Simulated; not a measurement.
Reactions of `C=C(Br)OC`.

Calculated with an electronic-structure code (gas phase, PBE0-D4/def2-TZVP geometries, no zero-point term in ΔE). CBS: MP2 limit from def2 TZ/QZ plus the TZ coupled-cluster correction, frozen cores. This one scheme is used for every species. Functionals use def2-TZVPP. For Br outer-core shells are correlated without core-valence functions, which leaves a few kJ/mol of doubt a bond. Scalar relativity is left out up to krypton. Each species was taken in one conformer, which may not be the lowest.

```csv
reaction,CCSD(T)/CBS(def2) (kJ/mol)
`C=C(Br)OC` + HCl → `C=C(Cl)Br` + CH₃OH,19
`C=C(Br)OC` + `O[Si@@H](Cl)[Si@@H](O)Cl` → `CO[Si@H](Cl)[Si@H](O)Cl` + `C=C(O)Br`,12
`C=C(Br)OC` + `N[SiH3]` → `C=C(Br)N[SiH3]` + CH₃OH,-15
`C=C(Br)OC` + `C=N[SiH2]N` → `C=N[SiH2]NC` + `C=C(O)Br`,0
`C=C(Br)OC` + H₂O → `C=C(O)OC` + HBr,?
```

Q: Fill in the missing values. (An estimate is asked.)

A: the program gave: `C=C(Br)OC` + H₂O → `C=C(O)OC` + HBr: -14.3 kJ/mol.

Largest T1 diagnostic: 0.012, for `C=C(O)OC`.

Wall-clock times of runs on species here: PBE0-D4/def2-TZVP vibrational analysis (8 runs), 0.8 s to 2.3 min each. They ran on 2 to 4 threads of various AMD EPYC, Arm Neoverse and Intel Xeon processors (where recorded). Some shared hosts; development build.
